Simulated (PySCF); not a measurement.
F4Se, triplet, at a GFN2-xTB geometry (a higher spin typed on purpose: for a closed-shell molecule this is an excited state); M06L/6-31G* run with PySCF.

This input is right and runs as meant.

Here is a job for PySCF.
```python
from pyscf import gto, scf, dft

mol = gto.M(
    atom='''
Se
F  1 1.885258
F  1 1.885258 2 90.000000
F  1 1.885258 3 90.000000 2 -180.000000
F  1 1.885258 2 90.000000 3 180.000000
''',
    basis='6-31g*',
    spin=2,
    verbose=3,
)

mf = dft.UKS(mol)
mf.xc = 'm06l'
mf.kernel()
```

It converges to -2800.34893 Eh.

Edit:
```diff
     spin=2,
+    charge=1,
 )
```

**Question.** What does the program do after this edit?

**Answer.** The charge was typed as 1. The run stops with an error: `RuntimeError: Electron number 69 and spin 2 are not consistent`.

Edit:
```diff
 mf.xc = 'm06l'
+mf.max_cycles = 200
+mf.conv_tol = 1e-2
 mf.kernel()
```

**Question.** What does the program do after this edit?

**Answer.** mf.max_cycles is no attribute (max_cycle is), and conv_tol is loose. The run ends without an error, but with the wrong result: -2800.34860 Eh against -2800.34893 Eh for the correct input (0.206 kcal/mol).

Edit:
```diff
 ''',
-    basis='6-31g*',
+    basis='6-331g*',
     spin=2,
```

**Question.** Predict the outcome of the edited job.

**Answer.** The basis name is misspelt as 6-331g*. The run stops with an error: `pyscf.lib.exceptions.BasisNotFoundError: 6-331g*`.

Edit:
```diff
 F  1 1.885258 3 90.000000 2 -180.000000
-F  1 1.885258 2 90.000000 3 180.000000
+F  1 90.000000 2 1.885258 3 180.000000
 ''',
```

**Question.** Predict the outcome of the edited job.

**Answer.** Distance and angle are swapped in row 5. The run doesn't converge: `SCF not converged.`.
